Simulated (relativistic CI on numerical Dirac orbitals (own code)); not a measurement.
Level scheme of Sg3+

Method of calculation: Dirac-Coulomb-Breit CI, orbitals from a KLI potential per configuration, model QED, valence Slater integrals scaled by 0.85, P86 correlation energy added to each configuration (own radial code, finite nucleus).

Configuration list (outside the closed core [Rn] 5f14): 6d³, 6d²7s, 6d²7p, 6d7s7p, 6d²6f, 6d²8s, 6d²7d, 6d²8p, 6d6f7s, 6d²8d, 6d²7f, 6d7s², 7s²7p, 6f7s², 7s²8s, 7s²7d, 7s²8p, 6d7s8s, 7s7p8s, 6f7s8s, 7s8s², 7s7d8s, 7s8s8p, 6d6f², 6f²7s, 6f²7p, 6f³, 6f²8s, 6f²7d, 6f²8p, 6d7p², 7s7p², 7p³, 6f7p², 7p²8s, 7p²7d, 7p²8p, 6d5g², 5g²7s, 5g²7p, 5g²6f, 5g²8s, 5g²7d, 5g²8p. Double excitations out of closed p, d and f shells are left out; levels of such configurations are missing from the list, as are those of other unlisted configurations, and high levels can miss mixing partners. These lack a partner that the ground configuration has and come out too high: 6d²8d, 6d²7f.

The lowest level is 6d³ ⁴F3/2, with 53 % of that term; Hund's rules for 6d³ give ⁴F with J = 3/2, in agreement.

```
No.  Configuration  Term     J  E (cm⁻¹)    %  Lifetime (s)
  1            6d³    ⁴F   3/2       0.0   53              
  2      6d²(3F)7s    ⁴F   3/2    5786.2   75              
  3            6d³    ⁴F   5/2    7399.8   46      1.10e-01
  4            6d³    ⁴F   5/2    8857.9   43      2.26e-01
  5            6d³    ²P   3/2   10856.6   32      7.59e-02
  6            6d³    ²P   1/2   11558.5   54      2.98e-01
  7            6d³    ⁴F   7/2   12458.0   66      4.75e-01
  8            6d³    ²G   9/2   14483.3   42      8.31e+00
  9      6d²(3F)7s    ⁴F   7/2   16531.0   91              
 10      6d²(3F)7s    ⁴F   5/2   18296.0   30      7.20e-02
 11          6d7s²    ²D   3/2   18896.8   33              
 12      6d²(3P)7s    ⁴P   1/2   19453.3   79              
 13            6d³    ²G   7/2   20809.1   58      3.58e-02
 14            6d³    ⁴P   1/2   22391.0   65      4.45e-02
 15      6d²(3F)7s    ⁴F   9/2   22719.7   73      1.59e-01
 16            6d³    ²H   9/2   23787.3   52      4.67e-02
 17      6d²(3F)7s    ²F   5/2   23798.9   44      5.04e-02
 18            6d³    ⁴P   5/2   24253.7   76      5.37e-02
 19      6d²(3P)7s    ⁴P   3/2   24392.9   88      1.04e-01
 20            6d³    ⁴P   3/2   26469.9   43      7.74e-02
 21            6d³    ²F   7/2   27646.8   40              
 22      6d²(3P)7s    ⁴P   5/2   29887.7   55              
 23            6d³    ²H  11/2   30288.3  100              
 24      6d²(1G)7s    ²G   9/2   32285.3   33              
 25            6d³    ²D   3/2   33651.6   53              
 26            6d³    ²D   5/2   35379.7   47              
 27      6d²(1D)7s    ²D   3/2   36567.6   57              
 28      6d²(1G)7s    ²G   7/2   38574.4   62              
 29            6d³    ²F   5/2   38838.4   42              
 30      6d²(1G)7s    ²G   9/2   40953.3   48              
 31      6d²(3P)7s    ²P   1/2   45389.1   47              
 32      6d²(3F)7s    ²F   7/2   45785.2   56              
 33      6d²(1D)7s    ²D   5/2   45906.5   34              
 34            6d³    ²D   3/2   52297.3   69              
 35      6d²(1S)7s    ²S   1/2   56708.5   71              
 36      6d²(3P)7s    ²P   3/2   56898.5   41              
 37            6d³    ²D   5/2   56964.9   60              
 38      6d²(3F)7p   ⁴G°   5/2   58338.5   47      1.48e-09
 39      6d²(3F)7p   ²D°   3/2   63901.6   26      1.22e-09
 40          6d²7p   ²P°   1/2   70358.7   23      1.38e-09
 41         6d7s7p   ⁴F°   3/2   71629.5   37      1.12e-09
 42      6d²(3F)7p   ⁴G°   7/2   73605.6   67      9.24e-10
 43      6d²(3F)7p   ⁴G°   5/2   73624.0   29      1.06e-09
 44      6d²(3F)7p   ⁴F°   5/2   75045.6   26      9.69e-10
 45      6d²(1D)7p   ²D°   3/2   78045.2   26      8.47e-10
```

Energies count from the lowest computed level; ° marks odd parity; lifetimes are radiative, by E1, M1, E2 decay to levels of this space only; some are left blank where a channel outside the calculation adds to the decay or the decay crosses a small, uncertain gap. Percentages are summed over parent terms; the parents shown are those of the largest component, closed shells are left out there.

The mean weight of the leading LS term, summed over parents, in these 45 levels is 52 %, and that of the leading jj configuration (from the same eigenvectors) 60 %.

For a near-neutral ion this model can misplace configurations by up to about 10,000 cm⁻¹ (more where the count of f electrons changes) and terms by 10 to 25 % of their spread. Rates follow the energies as ν³ (E1, M1) or ν⁵ (E2), so they and the lifetimes can be off by large factors. The fine structure of a lone outer electron comes out too small, for d and f at times inverted, and misplaced configurations move strength between like terms.

LS names give the leading component of a level, which can be under half, so a name can repeat, a term be missing and a line seem to break the LS rules.

Timing: the calculation behind this took 10 s on one thread of Intel Xeon Platinum 8488C (Sapphire Rapids). The host was shared with other jobs, which can slow a run.
